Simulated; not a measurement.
Values are calculated unless marked as measured or tabulated.
Species: Lr4+. Configuration: [Rn] 5f13. Level of theory: scalar-relativistic Kohn-Sham, PBE, spin-unpolarised, spherical densities, point nucleus (a radial shooting solver on a logarithmic mesh with Libxc functionals).

Local quantities along the radius. ELF = 1/(1 + alpha^2) is the electron localisation function; alpha = (tau - tau_W)/tau_unif compares the Pauli kinetic energy density with that of the uniform gas. tau is taken from the large components.

```
   r/bohr * ELF (the largest magnitude, 1, reaches the edge; | marks zero)
0.0006673 |                                                      *
0.0009043 |                                                      *
 0.001235 |                                                      *
 0.001674 |                                                      *
 0.002287 |                                                      *
   0.0031 |                                                      *
 0.004235 |                                                      *
  0.00574 |                                                    *
 0.007841 |                                               *
  0.01063 |                                 *
  0.01452 |                  *
  0.01968 |                     *
  0.02688 |                                    *
  0.03672 |                                        *
  0.04977 |                           *
  0.06799 |                   *
  0.09215 |                                  *
   0.1259 |                                 *
   0.1706 |                 *
   0.2331 |                                  *
   0.3159 |                                  *
   0.4316 |               *
   0.5849 |                                 *
   0.7991 |                             *
    1.083 |                         *
    1.479 |                            *
    2.021 |                 *
    2.739 |  *
    3.742 *
```

On this mesh the ELF has minima near r = 0.017, 0.068, 0.17, 0.43, 0.93 bohr, which separate the shells, and maxima near 0.037 (0.74), 0.11 (0.70), 0.27 (0.71), 0.69 (0.62), 1.5 (0.53).

Self-consistent cycle (total energy in hartree, residual of the potential): 1: -37497.87365, 3e+01; 2: -37539.49264, 2e+01; 3: -37546.56467, 2e+00; 4: -37545.32502, 2e+00; 5: -37545.97305, 4e-01; 6: -37546.01961, 8e-02; 7: -37546.02228, 4e-03; 8: -37546.02234, 5e-03; 9: -37546.02237, 5e-04; 10: -37546.02237, 2e-04; 11: -37546.02237, 6e-05; 12: -37546.02237, 7e-06; 13: -37546.02237, 6e-08; 14: -37546.02237, 2e-08.

The calculation behind this took 0.2 s (wall time) on one thread (processor not recorded).
